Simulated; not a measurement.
Valence configurations of Pu I (all share [Rn]). Method: scalar-relativistic Kohn-Sham, LDA (Slater exchange, Perdew-Wang correlation), spin-polarised, spherical densities, finite nucleus; open shells are filled with parallel spins first (spin-orbit coupling, left out, can overturn this in heavy ions); Fermi nuclear charge, rms radius 5.8948 fm; computed with a radial shooting solver on a logarithmic mesh with Libxc functionals. Energies are relative to 5f6 7s2; eigenvalues in eV for spin up.

valence,E (eV),moment (Bohr magnetons),e(5f),e(6d),e(7p),e(7s)
5f6 7s2,0.000,6,-3.034,-,-,-4.181
5f6 7s1 7p1,2.386,8,-4.449,-,-1.965,-5.340
5f5 7s2 7p1,4.250,6,-8.816,-,-2.206,-6.095
5f7 7s1,1.735,8,-0.106,-,-,-3.691
5f5 6d0.5 7s1.5 7p1,4.671,7,-8.196,-4.223,-2.180,-6.003
5f6 6d0.5 7s1.5,0.923,7,-2.686,-1.677,-,-4.188
5f5 7s1 7p2,7.194,8,-10.047,-,-2.886,-7.075
5f6 6d0.5 7s0.5 7p1,3.561,8,-4.069,-2.801,-1.901,-5.177
5f4 6d2 7s2,7.175,6,-9.601,-3.664,-,-5.251
5f4 6d4,9.607,8,-7.462,-2.592,-,-

NIST lists [Rn] 5f6 7s2 as the ground configuration; this level of theory agrees among the configurations tried. The energies are those of spherical high-spin densities, not of single terms.

Cost: 10 timed runs behind this took 0.24 to 0.56 s of wall time each (median 0.27 s), on one thread (processor not recorded).
